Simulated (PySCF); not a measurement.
**A run with a changed setting**

The sound run of [Yb(C6H6)]3+ (singlet in the valence; each metal's 4f electrons, 13 of them, lie in its core potential, out of spins and levels) uses PySCF 2.14.0, RKS PBE0, Yb lcecp-1-SVP with ECP59, C def2-SVP, H def2-SVP; non-relativistic Hamiltonian with scalar-relativistic core potentials where named; density fitting; no spin-orbit coupling, grid (50, 194), threshold 1e-8 and 55 cycles at the relaxed geometry:
```xyz
13

Yb    0.0000    0.0000   -0.7648
C     1.4181    0.0000    1.4593
C     0.7091    1.2281    1.4593
C    -0.7091    1.2281    1.4593
C    -1.4181    0.0000    1.4593
C    -0.7091   -1.2281    1.4593
C     0.7091   -1.2281    1.4593
H     2.5195    0.0000    1.4872
H     1.2597    2.1819    1.4872
H    -1.2597    2.1819    1.4872
H    -2.5195    0.0000    1.4872
H    -1.2597   -2.1819    1.4872
H     1.2597   -2.1819    1.4872
```
This run, with dm0 from free metal ions and neutral atoms, differs:

```python
mol = gto.M(atom='''
Yb     0.00000     0.00000    -0.76483
C      1.41811    -0.00000     1.45928
C      0.21505     0.37248    -0.09028
C     -0.70906     1.22812     1.45928
C     -1.41811     0.00000     1.45928
C     -0.70906    -1.22812     1.45928
C      0.70906    -1.22812     1.45928
H      2.51948    -0.00000     1.48720
H      1.25974     2.18193     1.48720
H     -1.25974     2.18194     1.48720
H     -2.51948     0.00000     1.48720
H     -1.25974    -2.18193     1.48720
H      1.25974    -2.18194     1.48720''',
    basis={'Yb': 'lcecp-1-SVP', 'C': 'def2-SVP', 'H': 'def2-SVP'},
    ecp={'Yb': 'lcecp-1-SVP'},
    charge=3, spin=0)
mf = dft.RKS(mol, xc='PBE0')
mf.grids.atom_grid = (50, 194)  # f atoms: unpruned, at least (60, 302)
mf = mf.density_fit()  # fitting sets: Yb AutoAux, C def2-universal-JKFIT, H def2-universal-JKFIT
mf.conv_tol = 1e-08; mf.max_cycle = 83
mf.kernel(dm0)
mf.nuc_grad_method().kernel()
```

**Question.** What was changed, and how did it end?

**Answer.** One atom was put far too close to the first. It converged in 14 cycles, 133.554 eV from the sound run, largest force component 483.31 eV/Å. The cycle limit differs too. These settings are unsound on purpose: the numbers aren't the compound's.
```
init E= -261.222150551208
cycle= 1 E= -263.583829517221  delta_E= -2.36  |g|= 2.61  |ddm|= 6.86
cycle= 2 E= -259.067884646802  delta_E= 4.52  |g|= 4.23  |ddm|= 7.34
cycle= 3 E= -264.151860316872  delta_E= -5.08  |g|= 1.59  |ddm|= 5.93
cycle= 4 E= -264.953586200057  delta_E= -0.802  |g|= 0.579  |ddm|=  2.8
cycle= 5 E= -265.008663820646  delta_E= -0.0551  |g|= 0.345  |ddm|= 1.14
...
cycle= 12 E= -265.054803160891  delta_E= -1.92e-07  |g|= 0.000117  |ddm|= 0.00191
cycle= 13 E= -265.054803169922  delta_E= -9.03e-09  |g|= 0.000109  |ddm|= 0.00045
cycle= 14 E= -265.054803173175  delta_E= -3.25e-09  |g|= 7e-05  |ddm|= 0.000211
Extra cycle  E= -265.054803161838  delta_E= 1.13e-08  |g|= 0.0002  |ddm|= 0.000317
converged SCF energy = -265.054803161838
```

Run from Python with OMP_NUM_THREADS=4; the lines above give its settings.
It took 15 s on 4 threads of AMD EPYC 7571, with other jobs on the host.

An lcecp potential fixes the number of 4f electrons, so in runs with it no electron can move into or out of that shell.
